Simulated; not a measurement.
Task: Coulomb parameter of the 4f shell of the europium ion Eu3+ in the model configuration [Xe] 4f4 5d2, as a second difference U = [E(n + 1) + E(n - 1) - 2 E(n)] / (1)^2 with all orbitals relaxed. "Bare": the charge of the atom changes with n. "Screened": the 5d shell takes up the change at fixed total charge, which measures U(4f,4f) + U(5d,5d) - 2 U(4f,5d). Calculated with a radial shooting solver on a logarithmic mesh with Libxc functionals: scalar-relativistic Kohn-Sham, PBE, spin-unpolarised, spherical densities, point nucleus. Estimate both.

Result: U(bare) = 20.321 eV, U(screened by 5d) = 6.219 eV, against the Slater integral F0(4f,4f) = 31.632 eV with frozen orbitals.

Time and hardware: 5 timed runs behind this needed 0.31 to 0.34 s of wall time each (median 0.32 s), on one thread (processor not recorded).
